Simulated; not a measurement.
Values are calculated unless marked as measured or tabulated.
Fl, configuration [Rn] 5f14 6d10 7s2 7p2 (a chosen configuration; the ground configuration is not known). Code: a radial shooting solver on a logarithmic mesh with Libxc functionals. Model: Dirac Kohn-Sham, revPBE, spin-unpolarised, spherical densities, point nucleus; open shells are shared between the two j in proportion to 2j + 1.

Unscreened Slater integrals over Kohn-Sham orbitals (hartree). Large and small components are both included.

F0(7p3/2,7p3/2): 0.22488
F2(7p3/2,7p3/2): 0.11664
F0(7p3/2,7p1/2): 0.26292
G2(7p3/2,7p1/2): 0.10823
F0(7p3/2,6d5/2): 0.28673
F2(7p3/2,6d5/2): 0.082732
G1(7p3/2,6d5/2): 0.034157
G3(7p3/2,6d5/2): 0.026924
F0(7p3/2,7s1/2): 0.27662
G1(7p3/2,7s1/2): 0.098706
F0(7p1/2,7p1/2): 0.33612
F0(7p1/2,6d5/2): 0.40021
G3(7p1/2,6d5/2): 0.090751
F0(7p1/2,7s1/2): 0.36986
G1(7p1/2,7s1/2): 0.24073
F0(6d5/2,6d5/2): 0.56429
F2(6d5/2,6d5/2): 0.29978
F4(6d5/2,6d5/2): 0.20117
F0(6d5/2,7s1/2): 0.46856
G2(6d5/2,7s1/2): 0.17158
F0(7s1/2,7s1/2): 0.41819

Run time: the run behind this took 0.55 s (wall time) on one thread (processor not recorded).
